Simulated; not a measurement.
All-electron atom: the uranium ion U44+ in [Kr] 4d10 4f2.

All-electron calculation, Dirac Kohn-Sham, PBE, spin-unpolarised, spherical densities, point nucleus; open shells are shared between the two j in proportion to 2j + 1. Program: a radial shooting solver on a logarithmic mesh with Libxc functionals.

Energy parts (eV):
part                       energy
total                  -731152.58
kinetic                 904397.14
electron-nucleus      -1795748.77
Hartree                 171056.90
exchange-correlation    -10857.84

Orbitals (lengths in bohr, moments of r in powers of bohr):
orbital      occ.  eigenvalue (eV)       <r^4>      <r^2>  small-component weight
1s1/2           2        -117769.0   1.953e-07  0.0002613                1.28e-01
2s1/2           2        -23563.83  0.00002652   0.003852                3.01e-02
2p1/2           2        -22784.50  0.00001520   0.002656                3.02e-02
2p3/2           4        -18954.58  0.00002870   0.003822                2.55e-02
3s1/2           2        -7367.882   0.0009189    0.02465                1.04e-02
3p1/2           2        -7019.377   0.0007787    0.02214                1.04e-02
3p3/2           4        -6125.079    0.001221    0.02803                9.04e-03
3d3/2           4        -5581.878   0.0007681    0.02101                8.88e-03
3d5/2           6        -5400.300   0.0008726    0.02256                8.55e-03
4s1/2           2        -3123.128     0.01515     0.1039                4.26e-03
4p1/2           2        -2967.061     0.01492     0.1021                4.18e-03
4p3/2           4        -2695.887     0.02121     0.1224                3.72e-03
4d3/2           4        -2453.224     0.01981     0.1158                3.55e-03
4d5/2           6        -2399.427     0.02169     0.1215                3.44e-03
4f5/2    0.857143        -2103.258     0.01615     0.1010                3.14e-03
4f7/2     1.14286        -2087.164     0.01680     0.1032                3.10e-03
5s1/2           0        -1698.526      0.1424     0.3258                2.09e-03
5p1/2           0        -1625.530      0.1486     0.3315                2.03e-03
5p3/2           0        -1518.288      0.1943     0.3799                1.87e-03

The highest occupied level is 4f7/2 at -2087.2 eV. Summed over all electrons, <r^2> = 2.752 bohr^2, which gives a Langevin (diamagnetic) susceptibility term of -2.18 x 10^-6 cm^3/mol. The density falls to 0.001 e/bohr^3 at r = 0.93 bohr. For comparison, the ionisation energy in NIST's Atomic Spectra Database is 2140 eV (theoretical). In exact Kohn-Sham theory the highest level is minus the ionisation energy; the functional's error, spin-orbit coupling or QED terms that a run lacks, the filling of open shells and the uncertainty of a tabulated value can all part the two.

Beside tabulated values, note that spin-unpolarised runs miss the spin-polarisation part of the exchange energy of open shells.

The run behind this took 0.13 s of wall time on one thread (processor not recorded).
